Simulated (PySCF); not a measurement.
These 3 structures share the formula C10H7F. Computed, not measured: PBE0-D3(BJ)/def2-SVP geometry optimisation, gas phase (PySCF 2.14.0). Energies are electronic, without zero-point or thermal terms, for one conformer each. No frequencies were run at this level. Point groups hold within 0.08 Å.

Problem. Rank from lowest to highest electronic energy at this level (kJ/mol).
A. 1-fluoronaphthalene (`Fc1cccc2ccccc12`)
B. `[CH:1]#[C:2][CH2:3][c:4]1[cH:5][c:6]([F:7])[cH:8][c:9]2[c:10]1[CH2:11]2` with C2–C3–C4–C5 85°
C. 2-fluoronaphthalene (`Fc1ccc2ccccc2c1`)

Solution. A (0.0), C (1.7), B (494.3).

As drawn, the highest has a three-membered ring and a C≡C bond, which the lowest lacks. Neighbours about 10 kJ/mol apart or less (Fc1cccc2ccccc12 and Fc1ccc2ccccc2c1) can change places with a better method, another conformer or zero-point energy.

```json
{"SMILES": "Fc1cccc2ccccc12", "E (Eh)": "-484.25011", "E rel (kJ/mol)": "0.0", "dipole (D)": "1.24", "point group": "Cs", "A, B, C (MHz)": "1924, 1125, 709.8"}
{"SMILES": "Fc1ccc2ccccc2c1", "E (Eh)": "-484.24944", "E rel (kJ/mol)": "1.7", "dipole (D)": "1.44", "point group": "Cs", "A, B, C (MHz)": "2853, 808.1, 629.7"}
{"SMILES": "C#CCc1cc(F)cc2c1C2", "E (Eh)": "-484.06182", "E rel (kJ/mol)": "494.3", "dipole (D)": "1.37", "point group": "C1", "A, B, C (MHz)": "1656, 821.0, 608.7"}
```

Run times: 3 timed runs behind this (PBE0-D3(BJ)/def2-SVP geometry optimisation; inputs of 18 atoms) took 89 s to 2.1 min of wall time each, on one thread of AMD EPYC 9R14 (where recorded). Some hosts were shared with other jobs, which can slow a run.
